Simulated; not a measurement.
Reactions of H$_{6}$O$_{2}$SSi$_{2}$ (`O[SiH](O)S[SiH3]`).

Gas-phase electronic energies from the program, PBE0-D4/def2-TZVP geometries. CCSD(T)/CBS adds triple-zeta CCSD(T) − MP2 to the extrapolated MP2 energy (def2 sets, frozen cores). This one scheme is used for every species, atoms too. Open shells (•) are unrestricted, without spin–orbit coupling. Spin–orbit coupling would lower the free atoms: a little for Cl, F. For Ge outer-core shells are correlated without core-valence functions, so the limit isn't a true one: a few kJ/mol of doubt a bond, and 10 to 20 or more in all where bonds break to atoms. Scalar relativity is left out up to krypton. Each species was taken in one conformer, which may not be the lowest.

(1) Order these by ΔE at CCSD(T)/CBS, lowest first. (Estimate.)
A. `O[SiH](O)S[SiH3]` + Cl• → `O[SiH](O)S[SiH2]`• + HCl
B. `O[SiH](O)S[SiH3]` + F• → `O[SiH](O)S[SiH2]`• + H–F
C. `O[SiH](O)S[SiH3]` + `[OH][GeH2][OH]` → `[OH][GeH2][O][SiH](O)O` + `[SiH3]S`
D. `O[SiH](O)S[SiH3]` + `CBN[SiH3]` → `CBN([SiH3])[SiH3]` + `O[SiH](O)S`
E. `O[SiH](O)S[SiH3]` + `C[SiH2]N` → `C[SiH2]N[SiH](O)O` + `[SiH3]S`
F. `O[SiH](O)S[SiH3]` + `C[SiH2]O` → `C[SiH2]O[SiH3]` + `O[SiH](O)S`

Largest T1 diagnostic: 0.014, for `O[SiH](O)S[SiH2]`•.

Results:

(1) B (-2.04 eV), C (-0.75 eV), A (-0.53 eV), F (-0.43 eV), E (-0.10 eV), D (+0.27 eV).

Wall-clock times of runs on species here: PBE0-D4/def2-TZVP vibrational analysis (11 runs), 1.2 s to 6.1 min each. They ran on 2 to 4 threads of various AMD EPYC and Arm Neoverse processors (where recorded), plus one NVIDIA H100 GPU for one of the runs. Some shared hosts and GPUs; development build.
